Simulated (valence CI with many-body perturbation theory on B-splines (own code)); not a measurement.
## Ts⁴⁶⁺: magnetic and hyperfine properties of the levels

Calculated by valence CI with perturbative core correlation (CI+MBPT): three valence electrons over a frozen Dirac-Fock core [Xe] 4f14, a basis of 7 s, 7 p, 8 d, 6 f, 4 g, 1 h functions for each j, with the one-electron correlation potential Σ1, the two-electron term Σ2, the three-electron term Σ3, Breit, model QED; selected CI, second order for the rest, scaled by the run's own slope (own B-spline code, finite nucleus).

The last digits are not significant, and no measured levels were compared; by estimate large intervals hold to a few tenths of a per cent, small ones and those within an open d or f shell to about a per cent. Excitations out of the core, of the other parity, are not computed and may begin above about 146 eV (a cautious bound); beyond it only levels of the ground parity were kept, without lifetimes. The start configuration was taken from a lighter ion of the sequence.

A/g_I is the dipole constant over the nuclear g factor μ/I (μ in nuclear magnetons, uniformly magnetised nucleus), B/Q the quadrupole constant per barn. Both hold the static response of the core; the bare values leave it out. Large factors of s and p1/2 electrons are usually good to 5 to 10 %; those of open d and f shells near neutrality can be off by tens of per cent, and small factors of p3/2, d and f electrons come from cancelling terms and can be off by a factor of two or in sign, in half-filled shells by more. B is blank for J = 1/2, where it vanishes, and for nearly pure S terms. Energies count from the lowest level.

Levels are named by their leading jj configuration (3d3/2^4 stands for four electrons in 3d with j = 3/2), which in mixed levels can hold well under half, so a name can repeat and another be missing. Letters in brackets count levels of one name in rising energy.

```tsv
Level	E (cm⁻¹)	g	A/g_I (MHz)	A/g_I bare	B/Q (MHz/b)	B/Q bare
(5d3/2^3) J=3/2	0	0.763	49200	50400	-44800	-41900
(5d3/2^2 5d5/2) J=5/2 [a]	404900	1.064	24000	27500	-25300	-24100
(5d3/2^2 5d5/2) J=3/2	419230	1.155	17000	21600	-4360	-3920
(5d3/2^2 5d5/2) J=1/2	435330	1.774	-35600	-26700		
(5d3/2^2 5d5/2) J=9/2	435350	1.026	28200	31900	41100	36300
(5d3/2^2 5d5/2) J=7/2	436430	1.033	27300	30800	17300	15200
(5d3/2^2 5d5/2) J=5/2 [b]	503430	1.202	13200	18300	70000	63600
(5d3/2 5d5/2^2) J=7/2 [a]	834680	1.145	16800	20700	-11100	-10700
(5d3/2 5d5/2^2) J=9/2	850940	1.132	18700	23000	6120	4420
(5d3/2 5d5/2^2) J=3/2 [a]	861160	1.097	22300	26600	-37600	-34300
(5d3/2 5d5/2^2) J=1/2	869730	1.554	-20400	-14700		
(5d3/2 5d5/2^2) J=5/2 [a]	870070	1.343	-930	3990	41000	37300
(5d3/2 5d5/2^2) J=11/2	877760	1.086	22500	26400	80800	74000
(5d3/2 5d5/2^2) J=7/2 [b]	899510	1.077	23800	27800	18500	17700
(5d3/2 5d5/2^2) J=5/2 [b]	900600	1.071	24900	29100	-14700	-13400
(5d3/2 5d5/2^2) J=3/2 [b]	957040	0.848	44100	46900	55500	51100
(5d5/2^3) J=9/2	1280800	1.181	13600	17600	2250	2150
(5d5/2^3) J=3/2	1315200	1.177	13700	17700	747	710
(5d5/2^3) J=5/2	1343300	1.182	13500	17700	1950	1870
```

Run time: the run behind this took 42 s on one thread of Intel Xeon at 2.3 GHz. The host was shared with other jobs, which can slow a run.
